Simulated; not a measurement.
Coupled-cluster diagnostics for CdMe(SeMe) (C₂H₆CdSe).

Geometry of the singlet (PBE-D4/def2-SVP):

```xyz
10

Cd    0.7158   -0.5595   -0.3677
C     1.5048    0.0018   -2.2601
H     1.9785    1.0006   -2.1930
H     0.6944    0.0347   -3.0142
H     2.2654   -0.7361   -2.5824
Se   -0.1868   -1.2432    1.8495
C    -1.5467    0.1848    2.0878
H    -1.0815    1.1870    2.1159
H    -2.0244   -0.0140    3.0654
H    -2.3196    0.1439    1.2987
```

In the def2 sets Cd takes a core potential; there is no spin–orbit coupling. Correlated methods freeze 11 core orbitals; core or outer-core shells of Cd, Se are correlated, in sets that lack core-valence functions.

(1) Estimate the CCSD(T) correlation energy, the shares of MP2 and (T), T1 and the reference's ⟨S²⟩ for: charge 0, singlet, own geometry in def2-SVP; charge 1, doublet, vertical in def2-SVP; and the rough time on 4 threads of Intel Xeon on a shared host.

## Answers

(1) 
```csv
state,basis,correlation (eV),MP2 share (%),(T) share (%),T1,⟨S²⟩ (pure),wall time
"charge 0, singlet, own geometry",def2-SVP,-25.938,95.5,2.7,0.011,0.00 (0.00),36 s
"charge 1, doublet, vertical",def2-SVP,-25.172,95.0,2.7,0.012,0.76 (0.75),2.2 min
```
Customary marks for T1 are 0.02 (closed shells), 0.045 (open shells) and about 0.05 (3d metals). T1 stays under 0.02 throughout.
